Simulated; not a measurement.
An input meant for Hf2Si2 (charge 0, singlet).

```yaml
crystal:
  periodic: [false, false, false]
  atoms:
    - {symbol: Hf, position_ang: [-1.529591, 0.107134, -0.192852]}
    - {symbol: Hf, position_ang: [0.605015, 0.300866, 1.630006]}
    - {symbol: Si, position_ang: [0.199421, -1.364267, -0.566890]}
    - {symbol: Si, position_ang: [0.596820, 1.096782, -0.869424]}
basis:
  gaussian: {orbitals: def2-TZVPD}
hamiltonian: {xc: {name: wB97X}}
relax: {f_tol: 0.0001, max_steps: 1}
```

```sh
$ dft run in.yaml --threads 4 --pin off --events-out ev --progress --plain --max-ram 3916MiB
```

Shortened log:

```
Functional definition: wB97X
1338 factors; their error is unknown
394 factors; integrals over basis functions are off by at most 3.0e-6 eV
mean field evaluation 1: about -18355.1977 eV, gradient 5.0e1 eV
mean field evaluation 2: about -18297.1874 eV, gradient 1.6e2 eV
mean field evaluation 4: about -18362.1248 eV, gradient 1.6e1 eV
mean field evaluation 8: about -18362.9983 eV, gradient 3.6e-1 eV
mean field evaluation 16: about -18363.0028 eV, gradient 2.2e-2 eV
mean field evaluation 32: about -18363.0028 eV, gradient 1.0e-4 eV
mean field -18363.00283145 eV, -674.8279071654 hartree, gradient 1.6e-5 eV, S^2 0.000000; 0 other end points of the search recorded, 0 dependent functions left out
reference -18363.00279942 eV, -674.8279059885 hartree; 26, 26 occupied and 146, 146 virtual orbitals, 1338 factors
relax step   1: F+E_penalty+E_count = -18363.00283145 eV  Δ(F+E_penalty+E_count) = +0.000e0 eV  max|allowed force component| = 2.331e0 eV/Å  Δτ_max = 0.0000 Å  (115 SCF iters, accepted)
Error: geometry relaxation did not converge after 1 steps: max|allowed force component| = 2.33e0 eV/Å (threshold 1.0e-4). Raise `relax.max_steps` over both its present limit and 1, loosen `relax.f_tol`, or start from a geometry closer to equilibrium. Where this run's directory can be resumed (`checkpoint.write`), a resume goes on for up to `relax.max_steps` more
```

Question: Something in this input is off. What?

Answer: The relaxation is allowed too few steps for its threshold. The SCF steps converged, but the relaxation ran out of steps.

Cost: the calculation behind this (4 atoms in its input) lasted 14 s of wall time on 4 threads of Arm Neoverse V2. The host was shared with other jobs. The program was a development build.
